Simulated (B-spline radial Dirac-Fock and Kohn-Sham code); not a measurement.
Method: multi-electron Dirac-Fock with separately optimised hole states, Breit and Lamb-shift corrections added in first order. Computed with a radial finite-basis atomic code. Correlation and solid-state effects are left out.

Question: Identify the element and charge state from the binding energies below (tabulated ground configuration; the least bound level is included).

```
level  binding energy (eV)
   1s              37748.7
2p1/2               5932.8
2p3/2               5555.7
   3s               1593.0
3d3/2               1094.7
   4s                534.2
   4d                357.7
```

Answer: Ba¹⁴⁺: Z = 56 with 42 electrons, [Kr] 4d6. The hydrogen-like estimate √(E/Ry) = 52.7 for the K level lies 3.3 below Z (screening lowers it, relativity raises it); the outermost level, at 357.7 eV, fixes the charge.

Question: Identify the element and charge state from the binding energies below (tabulated ground configuration; the least bound level is included).

```csv
level,binding energy (eV)
K,112836.3
L1,25738.0
L2,25025.0
L3,21756.7
M1,10126.1
M2,9835.9
M3,8972.7
```

Answer: Ac⁷¹⁺: Z = 89 with 18 electrons, [Ne] 3s2 3p6. The hydrogen-like estimate √(E/Ry) = 91.1 for the K level lies 2.1 above Z (screening lowers it, relativity raises it); the outermost level, at 8972.7 eV, fixes the charge.

Question: Identify the element and charge state from the binding energies below (tabulated ground configuration; the least bound level is included).

```tsv
level	binding energy (eV)
2s	30504.7
2p3/2	23786.5
3s	10072.0
3p1/2	9649.8
3p3/2	8250.1
3d3/2	7613.3
4d	3517.9
```

Answer: Fm⁵⁵⁺: Z = 100 with 45 electrons, [Kr] 4d9.

Question: Identify the element and charge state from the binding energies below (tabulated ground configuration; the least bound level is included).

```
level  binding energy (eV)
   3s               8768.6
3p1/2               8375.1
3p3/2               7254.2
3d5/2               6432.7
   4s               3859.8
4d3/2               3045.2
4d5/2               2976.8
```

Answer: Cm⁵⁰⁺: Z = 96 with 46 electrons, [Kr] 4d10.
